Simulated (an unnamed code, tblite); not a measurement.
Forces on ZnMe(nPr) (C₄H₁₀Zn) at its PBE-D4/def2-SVP geometry. Charge 0, multiplicity 1.

The xTB rows come from tblite.

GFN1-xTB (tblite), largest force 1.36 eV/Å:

```xyz
15
positions Å, forces eV/Å
Zn   -1.620   -0.089   -0.147   -0.063    0.016   -0.018
C    -3.405    0.451   -0.716   -1.241    0.378   -0.397
H    -3.449    0.614   -1.814   -0.088   -0.050    0.532
H    -3.718    1.396   -0.226    0.051   -0.456   -0.290
H    -4.161   -0.322   -0.464    0.283    0.432   -0.165
C     0.173   -0.633    0.425    0.905   -0.707    0.565
C     1.313    0.296   -0.023   -0.022    0.580   -0.373
C     2.698   -0.164    0.445    0.561   -0.388    0.318
H     0.360   -1.667    0.053    0.113    0.438    0.145
H     0.173   -0.720    1.537    0.185    0.070   -0.431
H     1.132    1.330    0.349    0.111   -0.459   -0.019
H     1.319    0.384   -1.133    0.053   -0.167    0.439
H     2.935   -1.177    0.055   -0.200    0.537    0.154
H     3.503    0.523    0.108   -0.540   -0.293    0.118
H     2.745   -0.221    1.553   -0.107    0.069   -0.579
```

GFN2-xTB (tblite), largest force 1.28 eV/Å:

```
Zn 0.036 0.035 -0.018
C -1.175 0.357 -0.376
H -0.126 -0.065 0.709
H 0.060 -0.607 -0.389
H 0.370 0.584 -0.225
C 0.739 -0.688 0.532
C -0.035 0.479 -0.310
C 0.466 -0.327 0.267
H 0.147 0.577 0.218
H 0.247 0.068 -0.580
H 0.107 -0.547 -0.038
H 0.036 -0.188 0.525
H -0.200 0.611 0.186
H -0.578 -0.362 0.158
H -0.093 0.072 -0.659
```

PBE-D4/def2-TZVP (unnamed code), largest force 0.35 eV/Å:

```
Zn -0.040 -0.015 0.005
C -0.321 0.103 -0.107
H 0.033 -0.049 0.294
H 0.105 -0.254 -0.122
H 0.223 0.195 -0.058
C 0.112 -0.258 0.179
C -0.016 0.284 -0.183
C 0.231 -0.120 0.106
H -0.052 0.270 0.082
H -0.006 0.036 -0.284
H 0.048 -0.272 -0.082
H 0.002 -0.037 0.286
H -0.073 0.261 0.091
H -0.221 -0.166 0.078
H -0.025 0.022 -0.284
```

Wall time with 15 atoms in the input: PBE-D4/def2-TZVP single point in the unnamed code, 1.4 s on 4 threads, on Intel Xeon 6975P-C. The hosts were shared, and the unnamed code was a development build.
